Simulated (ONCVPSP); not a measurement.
Building the ONCV potential for Cl (Z = 17) (revPBE, scalar-relativistic).

The input file (ONCVPSP 4.0.1):

```
# ATOM AND REFERENCE CONFIGURATION
# atsym  z   nc   nv     iexc    psfile
  Cl 17.00    3    2  -102130      upf
#
#   n    l    f
    1    0    2.00
    2    0    2.00
    2    1    6.00
    3    0    2.00
    3    1    5.00
#
# PSEUDOPOTENTIAL AND OPTIMIZATION
# lmax
    1
#
#   l,   rc,      ep,       ncon, nbas, qcut
    0    1.30    0.00    4    8    6.00
    1    1.20    0.00    4    7    7.80
#
# LOCAL POTENTIAL
# lloc, lpopt,  rc(5),   dvloc0
    4    2    1.15    6.00
#
# VANDERBILT-KLEINMAN-BYLANDER PROJECTORs
# l, nproj, debl
    0    1    0.50
    1    2    1.40
#
# MODEL CORE CHARGE
# icmod, fcfact, rcfact
    0    0.00    0.00
#
# LOG DERIVATIVE ANALYSIS
# epsh1, epsh2, depsh
   -2.00    5.00    0.02
#
# OUTPUT GRID
# rlmax, drl
    6.00    0.01
#
# TEST CONFIGURATIONS
# ncnf
    4
# nvcnf
#   n    l    f
    2
    3    0    2.00
    3    1    4.00
#
    2
    3    0    2.00
    3    1    3.00
#
    2
    3    0    2.00
    3    1    2.00
#
    2
    3    0    1.00
    3    1    5.00
#
```

Command:

```bash
oncvpsp.x < Cl.dat > Cl.out
```

Output (shortened: citation, most of the input echo, consistency checks and plot data are left out):

```
ONCVPSP  (Optimized Norm-Conservinng Vanderbilt PSeudopotential)
scalar-relativistic version 4.0.1

#   n    l    f        energy (Ha)
    1    0    2.00    -1.0112455E+02
    2    0    2.00    -9.2897040E+00
    2    1    6.00    -7.0398513E+00
    3    0    2.00    -7.5964084E-01
    3    1    5.00    -3.1456053E-01

Reference configufation results
  iterations    23
  all-electron total energy (Ha)   -4.61540427D+02

Begin loop to  construct optimized pseudo wave functions
and semi-local pseudopoentials for all angular momenta

Calculating optimized projector #   1

 for l=   0

    Fraction of norm inside rc  0.384162
    Optimizing pswf for qcut=   5.99 a_B^-1,  ecut=  17.96 Ha
    Residual kinetic energy error=  3.07D-04 Ha

    Energy error per electron        Cutoff
         Ha          eV             Ha
         0.01000     0.27211       11.64
         0.00100     0.02721       15.81
         0.00010     0.00272       28.52
         0.00001     0.00027       86.37

   Wellstate for l =  1  n =  4
     eigenvalue =   1.0854
     asymptotic potential =   1.5854
     half-point radius =  3.1231

Calculating optimized projector #   1

 for l=   1

    Fraction of norm inside rc  0.205745
    Optimizing pswf for qcut=   7.81 a_B^-1,  ecut=  30.46 Ha
    Residual kinetic energy error=  1.03D-04 Ha

    Energy error per electron        Cutoff
         Ha          eV             Ha
         0.01000     0.27211        5.19
         0.00100     0.02721        8.73
         0.00010     0.00272       30.96
         0.00001     0.00027       98.84

Calculating optimized projector #   2

 for l=   1

    Fraction of norm inside rc  0.122864
    Optimizing pswf for qcut=   7.81 a_B^-1,  ecut=  30.46 Ha
    Residual kinetic energy error=  2.72D-03 Ha

    Energy error per electron        Cutoff
         Ha          eV             Ha
         0.01000     0.27211        6.48
         0.00100     0.02721       59.12
         0.00010     0.00272      130.37
         0.00001     0.00027      149.49

Construct Vanderbilt / Kleinmman-Bylander projectors

B matrix Hermiticity error, ll=   1
   1   2    7.7420E-05

  Orthonormal projector coefficients  2.1236E+02 -2.9913E+00

Pseudoatom total energy  -14.925130

Diagnostic tests using Vanderbilt-Kleinman-Bylander pseudopotentials
  1 or more projectors used as specified by nproj input data

   l    rcore       rmatch      e in        delta e   norm test  slope test

   0   1.3070993   1.3467857  -0.7596408  -0.0000084   0.9999996   1.0000640

   1   1.2020897   1.2385877  -0.3145605   0.0000054   1.0000439   1.0000244
   1   1.2020897   1.2385877   1.0854395   0.0000253   1.0001736   1.0001736

 Testing for bound ghosts
   n   l    E NL Schr. Eq   E Basis Diag.   E Cutoff

   1   0       -0.759649       -0.751718    109.27

   2   1       -0.314555       -0.266376    152.33

 Testing for highly-localized positive-energy ghosts
       l    <radius>/rc     E Basis Diag.   E Cutoff

       1        0.461257       54.402579    152.33  WARNING - GHOST(+)

       1        0.453837       96.121628    152.33  WARNING - GHOST(+)

       1        0.611012      283.931895    152.33  WARNING - GHOST(+)

Test configuration 0

   n   l     f        eae           eps        diff
   1   0  2.0000 -101.12455432
   2   0  2.0000   -9.28970395
   2   1  6.0000   -7.03985133
   3   0  2.0000   -0.75964084   -0.75964928   -8.44D-06
   3   1  5.0000   -0.31456053   -0.31455510    5.44D-06

    Total energies and differences
      AE_ref= -4.61540427D+02  AE_tst= -4.61540427D+02  dif=  0.00D+00
      PS_ref= -1.49251301D+01  PS_tst= -1.49251301D+01  dif=  1.07D-14
      PSP excitation error= -1.07D-14

Test configuration 1

   n   l     f        eae           eps        diff
   1   0  2.0000 -101.60605167
   2   0  2.0000   -9.76139005
   2   1  6.0000   -7.51261598
   3   0  2.0000   -1.17913565   -1.17901537    1.20D-04
   3   1  4.0000   -0.71294149   -0.71283807    1.03D-04

    Total energies and differences
      AE_ref= -4.61540427D+02  AE_tst= -4.61031633D+02  dif=  5.09D-01
      PS_ref= -1.49251301D+01  PS_tst= -1.44163297D+01  dif=  5.09D-01
      PSP excitation error= -7.08D-06

Test configuration 2

   n   l     f        eae           eps        diff
   1   0  2.0000 -102.17903245
   2   0  2.0000  -10.31513421
   2   1  6.0000   -8.06839386
   3   0  2.0000   -1.65061387   -1.65004676    5.67D-04
   3   1  3.0000   -1.16361693   -1.16304610    5.71D-04

    Total energies and differences
      AE_ref= -4.61540427D+02  AE_tst= -4.60097316D+02  dif=  1.44D+00
      PS_ref= -1.49251301D+01  PS_tst= -1.34822342D+01  dif=  1.44D+00
      PSP excitation error=  2.15D-04

Test configuration 3

   n   l     f        eae           eps        diff
   1   0  2.0000 -102.83507261
   2   0  2.0000  -10.94104964
   2   1  6.0000   -8.69743606
   3   0  2.0000   -2.16361643   -2.16203369    1.58D-03
   3   1  2.0000   -1.65701886   -1.65525811    1.76D-03

    Total energies and differences
      AE_ref= -4.61540427D+02  AE_tst= -4.58690351D+02  dif=  2.85D+00
      PS_ref= -1.49251301D+01  PS_tst= -1.20762592D+01  dif=  2.85D+00
      PSP excitation error=  1.20D-03

Test configuration 4

   n   l     f        eae           eps        diff
   1   0  2.0000 -101.65516462
   2   0  2.0000   -9.81030196
   2   1  6.0000   -7.56087903
   3   0  1.0000   -1.20263734   -1.20245645    1.81D-04
   3   1  5.0000   -0.73358720   -0.73346880    1.18D-04

    Total energies and differences
      AE_ref= -4.61540427D+02  AE_tst= -4.60564002D+02  dif=  9.76D-01
      PS_ref= -1.49251301D+01  PS_tst= -1.39487284D+01  dif=  9.76D-01
      PSP excitation error=  2.32D-05
```

The run took about 1.8 s on one core of a shared server CPU.
